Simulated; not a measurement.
ClSi, charge +1, singlet, at a GFN2-xTB geometry (a state made from the parent by changing its charge); SC-NEVPT2/6-31G, CASSCF(4,6) run with an electronic-structure code.

Here is a job for the program.
Input:
```yaml
crystal:
  periodic: [false, false, false]
  atoms:
    - {symbol: Si, position_ang: [-0.00000000, -0.00000000, -1.05277732]}
    - {symbol: Cl, position_ang: [0.00000000, 0.00000000, 0.86699308]}
basis:
  gaussian:
    orbitals: 6-31G
total_charge: 1
magnetization: {spin_polarized: false}
correlation: {method: sc_nevpt2, electrons: all, active_space: {window: {electrons: 4, orbitals: 6}}}
```

Problem. Predict the main parts of the log of this run.

Solution. 
```
Functional definition: HF
280 factors; integrals over basis functions are off by at most 1.0e-4 eV
mean field evaluation 1: about -20352.8671 eV, gradient 2.5e1 eV
mean field evaluation 2: about -20352.8727 eV, gradient 2.5e1 eV
mean field evaluation 4: about -20355.3596 eV, gradient 9.5e-1 eV
mean field evaluation 8: about -20355.3700 eV, gradient 1.3e-3 eV
mean field -20355.36995101 eV, -748.0460483341 hartree, gradient 3.4e-6 eV, S^2 0.000000; 0 other end points of the search recorded, 0 dependent functions left out
reference -20355.36995101 eV, -748.0460483341 hartree; 15, 15 occupied and 11, 11 virtual orbitals, 280 factors
state -20356.38237850 eV, -748.0832543584 hartree
state -20356.38237850 eV, -748.0832543584 hartree; corrected -20358.01667763 eV, -748.1433137436 hartree
Total energy: -20358.01667763 eV, -748.1433137436 hartree
```
